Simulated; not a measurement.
A nudged elastic band was laid between two geometries of Cl2Zn + H3Si (7 atoms, charge 0, multiplicity 2).

The calculation used UKS PBE0-D4/def2-SVP.

```
movable images  : 7
climbing image  : yes
spring          : 5.0 eV/Å²
optimiser       : quadratic models (default)
start path      : through a guess of the saddle point
force threshold : 0.05 eV/Å
iteration limit : 60
end points      : relaxed
```

Image 0:

```xyz
7
Properties=species:S:1:pos:R:3
Zn 0.000 0.000 -0.422
Cl 0.000 0.000 1.680
Cl 0.000 0.000 -2.519
Si 0.000 0.000 5.320
H -0.769 -1.197 5.778
H 1.421 -0.067 5.778
H -0.652 1.264 5.778
```

Image 8:

```xyz
7
Properties=species:S:1:pos:R:3
Zn 0.000 0.000 -0.464
Cl 0.000 0.000 2.953
Cl 0.000 0.000 -2.633
Si 0.000 0.000 5.032
H -0.763 -1.188 5.502
H 1.410 -0.067 5.502
H -0.647 1.254 5.502
```

(1) What changes between the two ends?

(2) What energy profile does the band end with?

(3) What is the geometry of the highest image?

(4) What are the harmonic wavenumbers there?

The band took 6 iterations and about 7 core-minutes.

Results:

(1) Bonds broken: Zn1–Cl2. Bonds formed: Cl2–Si4. Cl2Zn + H3Si becomes ClH3Si + ClZn.

(2) The run converged. The highest image is number 4 of 0 to 8, 0.243 eV above the first end and 0.471 eV above the last; the last end lies 0.227 eV below the first. A vibrational analysis at the climbing image gives one clearly imaginary mode, 258i cm⁻¹: a first-order saddle point.

```tsv
image	path coordinate (Å)	energy (eV)	Zn1–Cl2 (Å)	Cl2–Si4 (Å)
0	0.00	0.000	2.10	3.64
1	0.34	0.008	2.10	3.38
2	0.68	0.042	2.11	3.13
3	1.03	0.120	2.13	2.87
4	1.37	0.243	2.28	2.50
5	1.67	-0.019	2.61	2.17
6	1.96	-0.157	2.92	2.09
7	2.26	-0.216	3.17	2.08
8	2.56	-0.227	3.42	2.08
```

(3) 
```xyz
7
Properties=species:S:1:pos:R:3
Zn 0.000 0.000 0.115
Cl 0.000 0.000 2.393
Cl 0.000 0.000 -2.021
Si 0.000 0.000 4.891
H -0.769 -1.197 5.338
H 1.421 -0.067 5.338
H -0.653 1.265 5.338
```

(4) 258i, 16, 16, 83, 83, 195, 314, 314, 419, 745, 926, 926, 2212, 2254, 2254 cm⁻¹.

Time of the run: 110 s on 4 threads of Arm Neoverse V2, with other jobs on the host, peak memory 0.36 GiB.
